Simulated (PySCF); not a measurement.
# Dipole moment and polarisability of AlMe2(sacsac)

Species: AlMe2(sacsac), C7H13AlS2.
Structure used (PBE0-D3(BJ)/def2-SVP), in Å, numbered top down from 1:
```xyz
23
C7H13AlS2 angstrom
Al     1.784   -0.042    0.280
C      1.395   -0.642    2.108
H      0.312   -0.687    2.312
H      1.843    0.035    2.856
H      1.807   -1.648    2.296
C      3.607    0.207   -0.398
H      3.633    0.538   -1.449
H      4.187   -0.729   -0.330
H      4.152    0.958    0.199
S      0.535    1.873   -0.169
C     -1.082    1.347   -0.121
C     -2.068    2.440    0.178
C     -1.599    0.072   -0.371
C     -1.020   -1.078   -0.928
C     -1.973   -2.148   -1.382
S      0.613   -1.421   -1.207
H     -3.097    2.155   -0.081
H     -2.030    2.679    1.253
H     -1.794    3.360   -0.358
H     -2.688    0.013   -0.277
H     -2.865   -1.720   -1.863
H     -2.311   -2.719   -0.500
H     -1.483   -2.853   -2.066
```

Level: CAM-B3LYP/def2-SVPD (PySCF), static field, nuclei fixed, core orbitals frozen in the response. The polarisability tensor in these axes (au):

```
x   174.76  -0.86   2.96
y    -0.86 175.13  18.34
z     2.96  18.34 125.02
```

Problem. What are the eigenvalues, a third of the trace, and Δα (Δα² = ½Σ(αi − αj)² over the three pairs)?

Solution. Principal values 118.85, 174.93 and 181.13 au; mean 158.30 au = 23.46 Å³ = 26.10 × 10⁻⁴⁰ C²·m²/J; Δα = 59.42 au (38 % of the mean).

Problem. What is the dipole moment, and where does it point?

Solution. (-4.35, -0.13, -0.36) D, 4.37 D in size, pointing from the negative to the positive side. Measured along this direction, the outermost atoms are H9 and H8 at the negative end and H21 and H17 at the positive end.

Problem. What molar refraction does this α imply?

Solution. Lorentz–Lorenz: R = (4π/3)N_A α = 2.5225 cm³/(mol·Å³) × 23.46 Å³ = 59.2 cm³/mol, in the limit of long wavelengths.

Problem. Directions of the eigenvectors, and the extent of the frame along each?

Solution. Largest value along (0.02, 0.95, 0.31), where the nuclei span 6.43 Å; middle along (1.00, -0.03, 0.05), 7.35 Å; least along (-0.05, -0.31, 0.95), 4.34 Å. The strongest response doesn't lie along the longest of the three spans.

Problem. Rayleigh depolarisation ratio (linearly polarised light, static tensor)?

Solution. ρ = 3Δα²/(45ᾱ² + 4Δα²) = 10591.3/(1127676 + 14121.8) = 0.00928.

Isolated species at its PBE0-D3(BJ)/def2-SVP geometry (one conformer only).

The run behind these numbers computed excited states as well. Time: 60 s wall, 2.3 min CPU (grids of density and orbitals included); peak memory 2.3 GiB. Hardware: an AMD EPYC 9R45 with 2 threads, on a shared host.
